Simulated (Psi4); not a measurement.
silicon monosulfide (SSi), singlet, at a GFN2-xTB geometry. Base run: HF/def2-TZVPD in Psi4 1.11.

Input for Psi4:
```
memory 2 GB

molecule mol {
0 1
  Si   -0.000000   -0.000000   -1.066604
  S     0.000000    0.000000    0.933278
}

set basis def2-tzvpd
set reference rhf

energy('scf')
print_variables()
```

Each row names what was changed in the base input (with any setting that the change needs).

```tsv
change	ΔE vs base (mEh)	basis functions	orbitals kept	dipole (D)	SCF cycles
base	0.000	89	89	2.69	8
s_orthogonalization = symmetric	0.000	89	89	2.69	8
s_tolerance = 1e-2 (with s_orthogonalization canonical)	0.735	89	87	2.68	8
s_tolerance = 1e-6 (with s_orthogonalization canonical)	0.000	89	89	2.69	8
s_tolerance = 1e-3 (with s_orthogonalization canonical)	0.097	89	88	2.69	8
s_orthogonalization = partialcholesky	0.000	89	89	2.69	8
s_tolerance = 1e-5 (with s_orthogonalization canonical)	0.000	89	89	2.69	8
puream = off	-0.655	101	101	2.69	8
s_tolerance = 1e-4 (with s_orthogonalization canonical)	0.000	89	89	2.69	8
```
